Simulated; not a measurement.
Reactions of C$_{8}$H$_{4}$Si (`C#C[Si](C#C)(C#C)C#C`).

Calculated with an electronic-structure code (gas phase, PBE0-D4/def2-TZVP geometries, no zero-point term in ΔE). CBS: MP2 limit from def2 TZ/QZ plus the TZ coupled-cluster correction, frozen cores. def2 core potentials past Kr. For Se, Sn outer-core shells are correlated without core-valence functions, which leaves a few kJ/mol of doubt a bond. Scalar relativity is left out up to krypton. One conformer a species, not always the lowest.

(1) Order these by ΔE at CCSD(T)/CBS, lowest first. (An estimate is asked.)
A. `C#C[Si](C#C)(C#C)C#C` + `[CH3][SnH3]` → `C#[C][SnH2][CH3]` + `C#C[SiH](C#C)C#C`
B. `C#C[Si](C#C)(C#C)C#C` + `CCC` → `C#CCCC` + `C#C[SiH](C#C)C#C`
C. `C#C[Si](C#C)(C#C)C#C` + `C[SeH]` → `C#C[Se]C` + `C#C[SiH](C#C)C#C`
D. `C#C[Si](C#C)(C#C)C#C` + `CN[SiH2]F` → `C#CN(C)[SiH2]F` + `C#C[SiH](C#C)C#C`

Largest T1 diagnostic: 0.014, for `C#C[Si](C#C)(C#C)C#C`.

## Answers

(1) A (+11.3 kJ/mol), B (+54.9 kJ/mol), C (+65.7 kJ/mol), D (+87.5 kJ/mol).

Wall times of runs on species here: PBE0-D4/def2-TZVP vibrational analysis (9 runs), 30 s to 3.9 min each. They ran on 2 to 4 threads of various AMD EPYC and Arm Neoverse processors (where recorded), plus one NVIDIA H100 GPU for one of the runs. Some shared hosts and GPUs; development build.
